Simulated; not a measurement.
Values are calculated unless marked as measured or tabulated.
Ra+, 87 electrons, occupied as [Rn] 7s1. Level of theory: scalar-relativistic Kohn-Sham, PBE, spin-polarised, spherical densities, finite nucleus; open shells are filled with parallel spins first (spin-orbit coupling, left out, can overturn this in heavy ions); Fermi nuclear charge, rms radius 5.7211 fm; hard spherical wall at 12 bohr (a radial shooting solver on a logarithmic mesh with Libxc functionals).

Unscreened Slater integrals over Kohn-Sham orbitals (cm^-1). They are taken over the spin-up orbitals. Empty in this configuration: 6d.

F0(7s,7s): 46260
F0(7s,6p): 56248
G1(7s,6p): 6053.7
F0(7s,6s): 57712
G0(7s,6s): 2504.0
F0(7s,5d): 60075
G2(7s,5d): 2246.1
F0(7s,6d): 49758
G2(7s,6d): 21064
F0(6p,6p): 94648
F2(6p,6p): 51596
F0(6p,6s): 103900
G1(6p,6s): 64591
F0(6p,5d): 116070
F2(6p,5d): 37835
G1(6p,5d): 12004
G3(6p,5d): 11094
F0(6p,6d): 67014
F2(6p,6d): 29135
G1(6p,6d): 29432
G3(6p,6d): 18341
F0(6s,6s): 117860
F0(6s,5d): 139090
G2(6s,5d): 25314
F0(6s,6d): 69466
G2(6s,6d): 12966
F0(5d,5d): 198350
F2(5d,5d): 105070
F4(5d,5d): 71216
F0(5d,6d): 72536
F2(5d,6d): 13145
F4(5d,6d): 5179.4
G0(5d,6d): 2255.0
G2(5d,6d): 2900.1
G4(5d,6d): 2445.7
F0(6d,6d): 55577
F2(6d,6d): 29004
F4(6d,6d): 19064

The calculation behind this took 0.25 s (wall time) on one thread (processor not recorded).
